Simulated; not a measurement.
Reactions of F2H2Si (`F[SiH2]F`).

Computed with an electronic-structure code on PBE0-D4/def2-TZVP structures; ΔE is electronic, products minus reactants. CBS: MP2 limit from def2 TZ/QZ plus the TZ coupled-cluster correction, frozen cores. Small cases extrapolate CCSD(T) itself. Functionals use def2-TZVPP. No spin–orbit coupling; open shells (•) take unrestricted orbitals. For Se outer-core shells are correlated without core-valence functions, which leaves a few kJ/mol of doubt a bond. Scalar relativity is left out up to krypton. One conformer a species, not always the lowest.

```json
{"reaction": "`F[SiH2]F` + `NC[SiH3]` → `F[SiH2]NC[SiH3]` + H–F", "CCSD(T)/CBS(def2) (kJ/mol)": "80"}
{"reaction": "`F[SiH2]F` + `N[SiH2]S` → `N[SiH2]S[SiH2]F` + H–F", "CCSD(T)/CBS(def2) (kJ/mol)": "?"}
{"reaction": "`F[SiH2]F` + `C[Se]C(O)F` → `C[SiH](F)F` + `OC(F)[SeH]`", "CCSD(T)/CBS(def2) (kJ/mol)": "-64"}
{"reaction": "`F[SiH2]F` + `C=N` → `C=N[SiH2]F` + H–F", "CCSD(T)/CBS(def2) (kJ/mol)": "?"}
{"reaction": "`F[SiH2]F` + CH₃OH → `CO[SiH2]F` + H–F", "CCSD(T)/CBS(def2) (kJ/mol)": "35"}
{"reaction": "`F[SiH2]F` → `F[Si]F` + H₂", "CCSD(T)/CBS(def2) (kJ/mol)": "164"}
{"reaction": "`F[SiH2]F` + `F[C](F)F`• → `F[SiH]F`• + trifluoromethane", "CCSD(T)/CBS(def2) (kJ/mol)": "-50"}
{"reaction": "`F[SiH2]F` + `[OH]`• → `F[SiH]F`• + H₂O", "CCSD(T)/CBS(def2) (kJ/mol)": "-100"}
{"reaction": "`F[SiH2]F` + NH₃ → `N[SiH2]F` + H–F", "CCSD(T)/CBS(def2) (kJ/mol)": "79"}
{"reaction": "`F[SiH2]F` + `CO[SiH](O)F` → `CO[SiH](F)O[SiH2]F` + H–F", "CCSD(T)/CBS(def2) (kJ/mol)": "?"}
```

(1) Fill in the missing values. (An estimate is asked.)

Largest T1 diagnostic: 0.015, for `F[Si]F`.

Extrapolated directly: `F[SiH2]F` → `F[Si]F` + H₂; `F[SiH2]F` + `[OH]`• → `F[SiH]F`• + H₂O.

Answers

(1) Computed: `F[SiH2]F` + `N[SiH2]S` → `N[SiH2]S[SiH2]F` + H–F: +72.8 kJ/mol; `F[SiH2]F` + `C=N` → `C=N[SiH2]F` + H–F: +97.8 kJ/mol; `F[SiH2]F` + `CO[SiH](O)F` → `CO[SiH](F)O[SiH2]F` + H–F: +20.5 kJ/mol.

Wall times of runs on species here (2 to 13 atoms): PBE0-D4/def2-TZVPP single point (24 runs), 0.05 to 12 s each on 2 to 4 threads, plus one NVIDIA H100 GPU for one of the runs; PBE0-D4/def2-TZVP vibrational analysis (20 runs), 0.15 s to 5.5 min each on 2 to 4 threads. They ran on various AMD EPYC, Arm Neoverse and Intel Xeon processors (where recorded). Some hosts and some GPUs were shared, and the program was a development build.
